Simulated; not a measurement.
Values are calculated unless marked as measured or tabulated.
Mc, configuration [Rn] 5f14 6d9 7s2 7p3 7d1 (a chosen configuration; the ground configuration is not known).

Level of theory: Dirac Kohn-Sham, BLYP, spin-unpolarised, spherical densities, finite nucleus; open shells fill j = l - 1/2 first; Fermi nuclear charge, rms radius 6.1 fm (estimated from 0.836 A^(1/3) + 0.57 fm) (a radial shooting solver on a logarithmic mesh with Libxc functionals).

Energy parts (eV):
total: -1387267.16
kinetic: 2045372.50
electron-nucleus: -3900772.16
Hartree: 488396.94
exchange-correlation: -20264.45

Orbitals (lengths in bohr, moments of r in powers of bohr; <r^-3> diverges for s and p1/2; r(90%) holds 90 % of the orbital's charge):
orbital  occ.  eigenvalue (eV)  r(90%)  <r^-3>      <r^2>   <1/r>
1s1/2       2        -205913.2  0.0179       -  0.0001280   199.5
2s1/2       2        -42409.27  0.0620       -   0.001805   54.06
2p1/2       2        -41468.86  0.0519       -   0.001140   55.28
2p3/2       4        -28817.94  0.0706   82260   0.002287   29.69
3s1/2       2        -11442.69   0.152       -    0.01203   18.75
3p1/2       2        -10952.06   0.144       -    0.01041   18.94
3p3/2       4        -7879.025   0.178   22660    0.01638   12.14
3d3/2       4        -7081.099   0.157    4115    0.01194   12.04
3d5/2       6        -6575.148   0.166    2668    0.01344   11.10
4s1/2       2        -3320.172   0.314       -    0.05408   7.932
4p1/2       2        -3072.835   0.310       -    0.05209   7.900
4p3/2       4        -2189.546   0.372    6731    0.07593   5.596
4d3/2       4        -1799.033   0.368    1202    0.07169   5.429
4d5/2       6        -1660.863   0.384   749.4    0.07835   5.090
4f5/2       6        -1149.431   0.365   205.7    0.06643   4.881
4f7/2       8        -1108.418   0.372   185.2    0.06932   4.755
5s1/2       2        -892.1341   0.605       -     0.2071   3.667
5p1/2       2        -778.9002   0.617       -     0.2132   3.579
5p3/2       4        -520.9071   0.739    1960     0.3062   2.686
5d3/2       4        -354.5245   0.789   319.4     0.3412   2.487
5d5/2       6        -318.7400   0.825   194.8     0.3729   2.347
5f5/2       6        -120.7254   0.972   41.17     0.4887   1.998
5f7/2       8        -112.7805   0.995   36.43     0.5118   1.945
6s1/2       2        -180.5841    1.21       -     0.8315   1.654
6p1/2       2        -137.8955    1.29       -     0.9320   1.549
6p3/2       4         -80.1018    1.61   413.1      1.432   1.170
6d3/2       4         -29.7400    2.05   47.30      2.228  0.9311
6d5/2       5         -24.6275    2.20   27.19      2.546  0.8662
7s1/2       2         -22.4757    2.89       -      4.561  0.6471
7p1/2       2         -12.3756    3.49       -      6.425  0.5424
7p3/2       1          -6.1241    4.84   38.21      12.10  0.3850
7d3/2       1          -0.5546    13.7  0.5951      87.32  0.1506
7d5/2       0          -0.4932    14.7  0.3178      101.1  0.1382

The highest occupied level is 7d3/2 at -0.555 eV. Summed over all electrons, <r^2> = 167.5 bohr^2, which gives a Langevin (diamagnetic) susceptibility term of -133 x 10^-6 cm^3/mol. The density falls to 0.001 e/bohr^3 at r = 4.71 bohr. The electron density at the nucleus is 4.611e+07 e/bohr^3.

The calculation behind this took 0.25 s of wall time on one thread (processor not recorded).
